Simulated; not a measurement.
Task: The mean radii <r> (bohr) of the occupied orbitals of an atom or ion are listed with their occupations. Calculated with a radial shooting solver on a logarithmic mesh with Libxc functionals: non-relativistic Kohn-Sham, r2SCAN, spin-polarised, spherical densities, point nucleus; meta-GGA in the generalised Kohn-Sham scheme.

orbital  occ.      <r>
1s up       1  0.01482
1s down     1  0.01482
2s up       1  0.06164
2s down     1  0.06163
2p up       3  0.05192
2p down     3  0.05192
3s up       1   0.1491
3s down     1   0.1490
3p up       3   0.1408
3p down     3   0.1408
3d up       5   0.1214
3d down     5   0.1213
4s up       1   0.2839
4s down     1   0.2842
4p up       3   0.2784
4p down     1   0.2785

Name the element and its charge. Open shells, if any, are filled with parallel spins first.

Result: Z = 102, nobelium, charge +68: No68+ in [Ar] 3d10 4s2 4p4. The 1s radius gives Z: for a bare nucleus <r> = 1.5/Z, 0.01471 bohr for Z = 102, and screening makes it slightly larger (0.01482 here). The occupations add up to 34, and the charge is Z minus that.

The run behind this took 0.19 s on one thread (processor not recorded).
